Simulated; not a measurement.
Reactions of FGaH₄Si, SMILES `F[SiH2][GaH2]`.

Program: an electronic-structure code. Geometries: PBE0-D4/def2-TZVP. ΔE: electronic, gas phase. CCSD(T)/CBS is the MP2 limit (def2-TZVPP, def2-QZVPP) plus CCSD(T) − MP2 in def2-TZVPP, frozen cores. This one scheme is used for every species. DFT in def2-TZVPP. For Ga outer-core shells are correlated without core-valence functions, which leaves a few kJ/mol of doubt a bond. Scalar relativity is left out up to krypton. One conformer a species, not always the lowest.

```csv
reaction,r2SCAN-D4 (eV),HF/CBS(def2) (eV),ωB97X-V (eV),MP2/CBS(def2) (eV)
`F[SiH2][GaH2]` + `N[SiH2]S` → `N[SiH2]S[SiH2]F` + `[GaH3]`,-0.75,-0.72,-0.73,-0.83
`F[SiH2][GaH2]` + `NC[SiH3]` → `F[SiH2]NC[SiH3]` + `[GaH3]`,-0.63,-0.71,-0.66,-0.72
`F[SiH2][GaH2]` + PH₃ → `F[SiH2]P` + `[GaH3]`,-0.14,-0.13,-0.13,-0.17
`F[SiH2][GaH2]` + `[CH3][Al]1[CH]=[CH]1` → `[SiH3][GaH2]` + `[CH3][Al]1[CH]=[C]1F`,1.64,1.91,1.68,1.90
`F[SiH2][GaH2]` + `[SiH3]N[SiH3]` → `F[SiH2]N([SiH3])[SiH3]` + `[GaH3]`,-0.74,-0.82,-0.76,-0.85
```

Give the CCSD(T)/CBS values in the same order. (Best estimate.)

Computed: -0.72, -0.65, -0.11, 1.81, -0.77 eV.

Largest T1 diagnostic: 0.014, for `[CH3][Al]1[CH]=[C]1F`.

Wall times of runs on species here (4 to 13 atoms): PBE0-D4/def2-TZVPP single point (13 runs), 0.65 to 5.5 s each; PBE0-D4/def2-TZVP vibrational analysis (11 runs), 8.5 s to 3.6 min each. They ran on 2 to 4 threads of various Arm Neoverse and Intel Xeon processors (where recorded). Some hosts were shared with other jobs. The program was a development build.
